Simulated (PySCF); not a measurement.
A small calculation by hand: oscillator strength and radiative lifetime

In(H)(F)2(OH2) (F2H3InO), SMILES O.[F][InH][F] (of its parts, which are bonded in the computed structure), neutral, multiplicity 1.

The structure is a stationary point at PBE0-D3(BJ)/def2-SVP. The def2 effective core potentials stand for the cores of In; spin–orbit coupling is left out.

TDA-M06-2X/def2-SVPD (PySCF) puts the first singlet state with f over 0.02 at 7.84 eV (vertical), with the transition dipole (0.223, 0.880, 0.000) in atomic units.

**Question.** Find the oscillator strength, the wavelength and the radiative lifetime that this transition would have in vacuum if emission retraced absorption.

**Answer.** 
|μ|² = 0.8241 au, so |μ| = 2.31 D. ΔE = 7.84/27.211 = 0.2881 hartree. f = (2/3) ΔE |μ|² = 0.158 (the program prints 0.158).
λ = 1239.84/7.84 = 158 nm; ν = 63234 cm⁻¹.
Einstein's coefficient A = 0.6670 ν² f s⁻¹ (ν in cm⁻¹) = 4.2e8 s⁻¹, so τ = 1/A = 2.4 ns. This state is S1. The figure is the radiative limit of this one transition; relaxation, internal conversion, crossing to triplets and a medium change what is measured.
